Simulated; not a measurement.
Reactions of CH$_{4}$BI (`CBI`).

Isolated molecules relaxed with PBE0-D4/def2-TZVP; ΔE leaves out vibrations. CCSD(T)/CBS is the MP2 limit (def2-TZVPP, def2-QZVPP) plus CCSD(T) − MP2 in def2-TZVPP, frozen cores. This one scheme is used for every species, atoms too. Open shells (•) are unrestricted, without spin–orbit coupling. Spin–orbit coupling would lower the free atoms: a little for B, C; strongly for I. def2 core potentials past Kr. For Ga, I outer-core shells are correlated without core-valence functions, so the limit isn't a true one: a few kJ/mol of doubt a bond, and 10 to 20 or more in all where bonds break to atoms. Scalar relativity is left out up to krypton. One conformer a species, not always the lowest. Close contacts that the SMILES don't draw, and that count in the energies: I···B 2.50 Å in `BCI`.

```
                                        reaction  CCSD(T)/CBS(def2) (kcal/mol)
                     `CBI` + CH₃OH → `CBOC` + HI                         -16.8
                     `CBI` → B• + C• + 4 H• + I•                         575.1
           `CBI` + `[AlH3]` → `C[BH][AlH2]` + HI                          27.7
               `CBI` + `NCOCF` → `FCBI` + `COCN`                          15.0
                                   `CBI` → `BCI`                             ?
                   `CBI` + `C=N` → `C=NBI` + CH₄                             ?
   `CBI` + `CO[SiH](N)F` → `CBO[SiH](N)F` + `CI`                         -27.2
                   `CBI` + `C=C` → `C=CBI` + CH₄                          -6.3
             `CBI` + `OB(O)O` → `COB(O)O` + `BI`                          26.5
`CBI` + `CO[CH2][GaH2]` → `C[BH][GaH2]` + `COCI`                             ?
```

Task: Fill in the missing values. (Best estimate.)

Result: the program gave: `CBI` → `BCI`: +23.6 kcal/mol; `CBI` + `C=N` → `C=NBI` + CH₄: -23.8 kcal/mol; `CBI` + `CO[CH2][GaH2]` → `C[BH][GaH2]` + `COCI`: +23.0 kcal/mol.

Largest T1 diagnostic: 0.014, for B•.

Wall-clock times of runs on species here (2 to 13 atoms): PBE0-D4/def2-TZVPP single point (24 runs), 0.25 to 3.6 s each on 2 to 4 threads, plus one NVIDIA H100 GPU for one of the runs; PBE0-D4/def2-TZVP vibrational analysis (20 runs), 1.7 s to 2.5 min each on 2 to 4 threads. They ran on various AMD EPYC, Arm Neoverse and Intel Xeon processors (where recorded). Some hosts and some GPUs were shared with other jobs. The program was a development build.
